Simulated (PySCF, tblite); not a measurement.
Isomers of C4H9F3Si. Computed with GFN2-xTB (tblite): harmonic, unscaled wavenumbers at the GFN2-xTB geometry, gas phase. Errors from tens to a few hundred cm⁻¹ against measured bands are possible. Modes of hydrogen on silicon can be 10 to 20 % off. One conformer each.

Electronic energies: PBE0/pcSseg-1 single points on the GFN2-xTB geometries (PySCF, gas phase).

```json
{"SMILES": "C[SiH2]CC(F)(F)CF", "electronic energy, lowest = 0 (kcal/mol)": "74.8"}
{"SMILES": "C[C@H](CF)C[SiH](F)F", "electronic energy, lowest = 0 (kcal/mol)": "0.0"}
{"SMILES": "FC(F)(F)CCC[SiH3]", "electronic energy, lowest = 0 (kcal/mol)": "70.1"}
{"SMILES": "FC(F)C[C@H](F)C[SiH3]", "electronic energy, lowest = 0 (kcal/mol)": "81.9"}
```

Q: How do GFN2-xTB zero-point energies change the relative energies?

A: 
```json
{"SMILES": "C[C@H](CF)C[SiH](F)F", "ZPE (kcal/mol)": "79.7", "of it from modes above 1550 cm⁻¹": "37.7", "electronic (kcal/mol)": "0.0", "with ZPE, lowest = 0 (kcal/mol)": "0.0", "lowest mode (cm⁻¹)": "34", "rings": "0"}
{"SMILES": "FC(F)(F)CCC[SiH3]", "ZPE (kcal/mol)": "75.6", "of it from modes above 1550 cm⁻¹": "35.4", "electronic (kcal/mol)": "70.1", "with ZPE, lowest = 0 (kcal/mol)": "66.0", "lowest mode (cm⁻¹)": "47", "rings": "0"}
{"SMILES": "C[SiH2]CC(F)(F)CF", "ZPE (kcal/mol)": "76.0", "of it from modes above 1550 cm⁻¹": "36.5", "electronic (kcal/mol)": "74.8", "with ZPE, lowest = 0 (kcal/mol)": "71.1", "lowest mode (cm⁻¹)": "29", "rings": "0"}
{"SMILES": "FC(F)C[C@H](F)C[SiH3]", "ZPE (kcal/mol)": "75.5", "of it from modes above 1550 cm⁻¹": "35.3", "electronic (kcal/mol)": "81.9", "with ZPE, lowest = 0 (kcal/mol)": "77.7", "lowest mode (cm⁻¹)": "43", "rings": "0"}
```

The zero-point energies span 4.2 kcal/mol, from `FC(F)C[C@H](F)C[SiH3]` to `C[C@H](CF)C[SiH](F)F`. The order is unchanged.

Q: And how do the electronic energies of GFN2-xTB itself compare?

A: `C[C@H](CF)C[SiH](F)F` 0.0; `FC(F)(F)CCC[SiH3]` 74.8; `C[SiH2]CC(F)(F)CF` 84.3; `FC(F)C[C@H](F)C[SiH3]` 78.9 kcal/mol, lowest = 0. Against the energies above, taken from the same isomer `C[C@H](CF)C[SiH](F)F`, the largest difference is 9.5 kcal/mol.

Q: What do entropy and thermal enthalpy add at 298.15 K and 1 bar (rigid rotor, harmonic oscillator, one conformer each)?

A: 
```
               SMILES  point group  symmetry number  S (cal/(mol K))  H − H(0) (kcal/mol)  ZPE + H − H(0) − TS (kcal/mol)
 C[C@H](CF)C[SiH](F)F           C1                1            101.6                 7.10                            56.5
    FC(F)(F)CCC[SiH3]           Cs                1            100.5                 7.00                            52.6
    C[SiH2]CC(F)(F)CF           C1                1            102.0                 7.21                            52.8
FC(F)C[C@H](F)C[SiH3]           C1                1            101.7                 7.05                            52.2
```

Wall-clock times with 17 atoms in the input: PBE0/pcSseg-1 NMR shielding in PySCF (4 runs), 49 to 62 s each. They ran on one thread of Arm Neoverse N1. The times give a sense of scale. The hosts were shared, so the times are rough.
